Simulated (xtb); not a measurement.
Someone meant to run GFN2-xTB (xtb 6.7.1) on Br4Ti, singlet, at a GFN2-xTB geometry (such geometries of metal compounds can be far from the true shape), atoms displaced at random by about 0.06 Å a coordinate.

The xtb input:
```
$ xtb mol.xyz --gfn 2 --chrg 0 --uhf 0 --opt --alpb acetonitrle --json

# file mol.xyz
5

Ti     0.02901309    -0.06660178     0.00024518
Br     1.86789119    -0.59728568    -1.29416295
Br     0.69077598     0.31402181     2.25963007
Br    -1.06272135     2.04749467    -0.73084351
Br    -1.55618509    -1.73732591    -0.06025900
```

It wrote (shortened):

```
   ID    Z sym.   atoms
    1   22 Ti     1
    2   35 Br     2-5

           -------------------------------------------------
          |                Calculation Setup                |
           -------------------------------------------------

########################################################################
[ERROR] Program stopped due to fatal error
-2- Could not setup defaults
-1- solv_model_loadInternalParam: solvent: 'acetonitrle' is not parametrized
########################################################################
```

### Question
Why isn't this the intended calculation, and what should change?

### Answer
The solvent name is misspelt. The program stops before any SCF cycle: `-1- solv_model_loadInternalParam: solvent: 'acetonitrle' is not parametrized`. Mend: a solvent from the ALPB list, or none as in the mended run.
```diff
-$ xtb mol.xyz --gfn 2 --chrg 0 --uhf 0 --opt --alpb acetonitrle --json
+$ xtb mol.xyz --gfn 2 --chrg 0 --uhf 0 --opt --json
```
The mended run converges to -18.19420 Eh.
